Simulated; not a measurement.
C5H5 (SMILES C1=C[CH+]C=C1): geometry of the low-spin state from B3LYP-D3(BJ)/def2-TZVP.
(charge 1, multiplicity 1):
```xyz
10

C     -0.5730    -1.0565     0.1945
C     -1.2402     0.0710    -0.0983
C     -0.2411     1.1026    -0.2589
C      1.0954     0.5913    -0.0572
C      0.9603    -0.7149     0.2215
H     -0.9731    -2.0423     0.3850
H     -2.3034     0.2123    -0.2003
H     -0.4671     2.1367    -0.5018
H      2.0009     1.1712    -0.1246
H      1.7343    -1.4392     0.4326
```
The high-spin state stands at its own minimum; R- takes a restricted low-spin state.

Programs: an electronic-structure code (Gaussian orbitals).

The gap E(multiplicity 1) − E(multiplicity 3) (kcal/mol) and the share of exact exchange:

```
functional           exact exchange (%)  value
-------------------  ------------------  -----
R-PBE/def2-TZVPP                      0  10.38
R-PBE0/def2-TZVPP                    25  13.12
R-B3LYP/def2-TZVPP                   20  10.56
R-BHLYP/def2-TZVPP                   50  13.12
R-r2SCAN/def2-TZVPP                   0  16.49
```

**Question.** Take the value as linear in the share of exact exchange along PBE and PBE0. Give the slope, say whether the sign turns, and set the other functionals against that line.

**Answer.** 
Slope: (13.12 − (10.38))/2.5 = 1.10 kcal/mol for each 10 %. The line keeps its sign from 0 to 100 %. At 50 % it gives 15.9 kcal/mol. From B3LYP to BHLYP the slope is (13.12 − (10.56))/3 = 0.85 for each 10 %. BHLYP, at 50 %, lies -2.7 from the PBE line. B3LYP, at 20 %, lies -2.0 from the PBE line. r2SCAN, with none, stands 6.1 from PBE.

Doubts at one or more of the structures used: a restricted determinant that unrestricted orbitals would lower (R-PBE/def2-TZVPP, R-PBE0/def2-TZVPP, R-B3LYP/def2-TZVPP, R-BHLYP/def2-TZVPP, R-r2SCAN/def2-TZVPP).

The program is a first-principles code.
